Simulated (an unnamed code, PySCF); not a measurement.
Dimer: HI (SMILES I) (first 2 atoms) with Si2H6 (SMILES [SiH3][SiH3]); geometry from B3LYP-D3(BJ)/def2-TZVP.
(charge 0, multiplicity 1):
```xyz
10

I     -0.61206    -0.35477    -0.57037
H      0.32422    -0.25241     0.74340
Si    -0.40436     0.02342     3.73966
Si     0.09004     0.20659     6.02382
H     -1.22359    -1.18193     3.47059
H      0.85448    -0.09021     2.95727
H     -1.13738     1.21887     3.26003
H     -1.16266     0.32527     6.80853
H      0.92454     1.40703     6.27164
H      0.83026    -0.99308     6.48415
```

Monomers are frozen at their geometry in the pair; levels with a basis set take the counterpoise correction.

Correlated levels freeze the cores. Filled d and f shells under p-block atoms count as core. CBS(a, b) extrapolates the correlation energy as X⁻³ and adds the Hartree–Fock energy of set b.

Run with the unnamed code; PySCF for the dispersion terms. Each number belongs to the level named beside it. In def2 rows elements past Kr take small-core potentials, without spin–orbit coupling.

PBE/def2-TZVPPD gives -0.40 kcal/mol for the interaction energy.

Predict the shift from PBE, with its sign, for: PBE-D3(BJ)/def2-TZVPPD, r2SCAN/def2-TZVPPD, PBE0/def2-TZVPPD, wB97M-V/def2-TZVPPD, B2PLYP/def2-TZVPPD, MP2/CBS(def2-TZVPPD, def2-QZVPPD), MP2/CBS(def2-TZVPPD, def2-QZVPPD) + ΔCCSD(T)/def2-SVPD.

PBE-D3(BJ)/def2-TZVPPD -1.08; r2SCAN/def2-TZVPPD -0.13; PBE0/def2-TZVPPD 0.15; wB97M-V/def2-TZVPPD -0.47; B2PLYP/def2-TZVPPD 0.37; MP2/CBS(def2-TZVPPD, def2-QZVPPD) -0.76; MP2/CBS(def2-TZVPPD, def2-QZVPPD) + ΔCCSD(T)/def2-SVPD -0.62 kcal/mol. 2 of 7 lie above PBE; the widest gap is to PBE-D3(BJ)/def2-TZVPPD.
